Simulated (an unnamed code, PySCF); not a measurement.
Mean bond length (Å) of eight silicon and germanium compounds: PBE-D3(BJ) beside ωB97X-D3(BJ), computed with the unnamed code and PySCF for isolated molecules in the bases named; differences from unrounded values. The eight are the first of their class met in an unordered collection, after screening for sound electronic states; none was chosen by its value. Each level has its own optimised geometry.

```tsv
molecule	basis	ωB97X-D3(BJ)	PBE-D3(BJ)	difference
C₃H₈FNSi, SMILES [C@H]([SiH3])(F)/N=C/C	def2-SVP	1.345	(withheld)	(withheld)
C3H6N2Si, SMILES C(#N)C/C=N/[SiH3]	def2-SVP	1.360	1.369	0.009
BClH5NO2Si, SMILES OB(O)N[SiH2]Cl	def2-SVP	1.389	(withheld)	(withheld)
BrClFH₂NSi, SMILES N[Si](F)(Cl)Br	def2-SVP	1.593	1.608	0.015
Si(AsH2)2(H)2 (As₂H₆Si), SMILES [SiH2]([AsH2])[AsH2]	def2-SVP	1.721	1.746	0.024
1,2,2-trisilylethylsilane (C₂H₁₄Si₄), SMILES [SiH3]C(C([SiH3])[SiH3])[SiH3]	def2-SVP	1.539	(withheld)	(withheld)
C₄H₅FSi, SMILES C#C/C=C\[SiH2]F	def2-SVP	1.374	1.382	0.008
CH₇FOSi₂, SMILES C[SiH2]O[SiH2]F	def2-SVP	1.460	1.472	0.012
```

Question: Fill in the missing entries. (Estimate from the structure and the level; the computed values follow.)

Answer: 
- C₃H₈FNSi, SMILES [C@H]([SiH3])(F)/N=C/C, PBE-D3(BJ): 1.354
- C₃H₈FNSi, SMILES [C@H]([SiH3])(F)/N=C/C, difference: 0.009
- BClH5NO2Si, SMILES OB(O)N[SiH2]Cl, PBE-D3(BJ): 1.400
- BClH5NO2Si, SMILES OB(O)N[SiH2]Cl, difference: 0.010
- 1,2,2-trisilylethylsilane (C₂H₁₄Si₄), SMILES [SiH3]C(C([SiH3])[SiH3])[SiH3], PBE-D3(BJ): 1.552
- 1,2,2-trisilylethylsilane (C₂H₁₄Si₄), SMILES [SiH3]C(C([SiH3])[SiH3])[SiH3], difference: 0.013

PBE-D3(BJ) lies below ωB97X-D3(BJ) in 0 and above it in 8 of the eight; the mean signed difference is 0.012 and the largest 0.024 Å.
